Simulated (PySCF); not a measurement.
# Electron correlation in P(2+) (phosphorus, charge +2)

[Ne] 3s2 3p1, 2P determinant. Computed with PySCF 2.14 in dyall-acv3z (19s12p6d4f, 113 functions), with no relativity, point nucleus. Frozen: 1s2; 11 electrons correlated; the 18 highest virtual orbitals of each spin left out.

| level | correlation energy (mhartree) |
| --- | --- |
| CCSD | -366.02 |
| (T) | -4.30 |
| CCSD(T) | -370.32 |

Diagnostics: T1 = 0.0077, D1 = 0.0306, largest double amplitude 0.100.

Cost of the coupled-cluster step: about 120 core-seconds, for 11 correlated electrons.

Iterations:

```
CC2 = 0
CCSD nocc = (np.int64(6), np.int64(5)), nmo = (94, 94)
frozen orbitals [[0, 95, 96, 97, 98, 99, 100, 101, 102, 103, 104, 105, 106, 107, 108, 109, 110, 111, 112], [0, 95, 96, 97, 98, 99, 100, 101, 102, 103, 104, 105, 106, 107, 108, 109, 110, 111, 112]]
max_cycle = 100
direct = 0
conv_tol = 1e-08
conv_tol_normt = 1e-06
diis_space = 8
diis_start_cycle = 0
Init t2, MP2 energy = -0.347734824751546
Init E_corr(UCCSD) = -0.347734824759456
cycle = 1  E_corr(UCCSD) = -0.359485461068894  dE = -0.0117506363  norm(t1,t2) = 0.0469731
cycle = 2  E_corr(UCCSD) = -0.363628156556313  dE = -0.00414269549  norm(t1,t2) = 0.0194753
cycle = 3  E_corr(UCCSD) = -0.366034252983385  dE = -0.00240609643  norm(t1,t2) = 0.00896288
cycle = 4  E_corr(UCCSD) = -0.366020988002646  dE = 1.32649807e-05  norm(t1,t2) = 0.00101517
cycle = 5  E_corr(UCCSD) = -0.366017855006325  dE = 3.13299632e-06  norm(t1,t2) = 0.000149507
cycle = 6  E_corr(UCCSD) = -0.366022785250821  dE = -4.9302445e-06  norm(t1,t2) = 3.86387e-05
cycle = 7  E_corr(UCCSD) = -0.366021860742443  dE = 9.24508378e-07  norm(t1,t2) = 8.24781e-06
cycle = 8  E_corr(UCCSD) = -0.366022085354989  dE = -2.24612546e-07  norm(t1,t2) = 2.08107e-06
cycle = 9  E_corr(UCCSD) = -0.366022063735833  dE = 2.16191558e-08  norm(t1,t2) = 3.84344e-07
cycle = 10  E_corr(UCCSD) = -0.366022057094881  dE = 6.64095251e-09  norm(t1,t2) = 7.20762e-08
UCCSD converged
E(UCCSD) = -340.0165159434453  E_corr = -0.3660220570948807
UCCSD(T) correction = -0.00430250398444329
```
